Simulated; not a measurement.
Species: neutral gold. Configuration: [Kr] 4d10 4f14 5s2 5p5 5d10 6s1 6p1 (not the ground configuration). Calculated with a radial shooting solver on a logarithmic mesh with Libxc functionals: Dirac Kohn-Sham, revPBE, spin-unpolarised, spherical densities, finite nucleus; open shells fill j = l - 1/2 first; Fermi nuclear charge, rms radius 5.4371 fm.

Radial electron density D(r) = 4 pi r^2 rho(r):

r (bohr),D(r) (e/bohr)
0.001675,22.24
0.001965,27.60
0.002306,33.97
0.002706,41.42
0.003176,49.95
0.003727,59.47
0.004409,70.28
0.005173,80.94
0.006071,91.36
0.007124,100.8
0.008361,108.3
0.009811,113.0
0.01151,114.5
0.01351,112.8
0.01598,108.4
0.01876,103.7
0.02201,101.2
0.02583,103.4
0.03031,111.6
0.03557,124.5
0.04174,138.0
0.04899,146.2
0.05795,144.5
0.068,133.6
0.0798,120.8
0.09365,115.4
0.1099,121.8
0.129,133.4
0.1513,136.3
0.1776,121.5
0.2101,94.87
0.2465,77.17
0.2893,77.22
0.3395,86.55
0.3984,88.13
0.4676,74.61
0.5487,53.32
0.6439,35.57
0.7617,25.65
0.8939,21.56
1.049,18.41
1.231,14.52
1.445,10.42
1.695,6.951
1.989,4.432
2.334,2.740
2.762,1.604
3.241,0.9335
3.803,0.5266
4.463,0.2877
5.237,0.1512
6.146,0.07513
7.212,0.03428
8.464,0.01375
10.01,0.004304
11.75,0.001109
13.79,0.0002143

D(r) has 4 maxima, at r = 0.0114, 0.0518, 0.144, 0.374 bohr, and minima at 0.0224, 0.0929, 0.265 bohr, inside which lie 2.03, 11.07, 29.96 electrons.

Timing: the calculation behind this took 0.24 s of wall time on one thread (processor not recorded).
